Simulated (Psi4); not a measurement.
The Psi4 input:
```
memory 2 GB

molecule mol {
0 1
  Cl    2.230833    0.178301    0.001666
  C     0.505653    0.040415    0.000378
  C    -0.270115    1.188040    0.019311
  C    -1.649225    1.070452    0.018162
  C    -2.244936   -0.179428   -0.001677
  C    -1.458233   -1.318817   -0.020483
  C    -0.077952   -1.215859   -0.019571
  H     0.201293    2.158229    0.034705
  H    -2.258747    1.961460    0.032865
  H    -3.320984   -0.265432   -0.002481
  H    -1.918469   -2.295326   -0.035985
  H     0.541595   -2.098853   -0.034150
}

set basis sto-3g
set reference rhf

energy('mp2')
print_variables()
```

Problem. What MP2 correlation energy does MP2/STO-3G in Psi4 give?

Solution. -0.3548 Eh

Problem. Estimate the number of basis functions that MP2/STO-3G returns for this input.

Solution. 44

Problem. Predict the total energy from MP2/STO-3G.

Solution. -682.2494 Eh

Problem. What is the computed nuclear repulsion energy (MP2/STO-3G)?

Solution. 317.5051 Eh
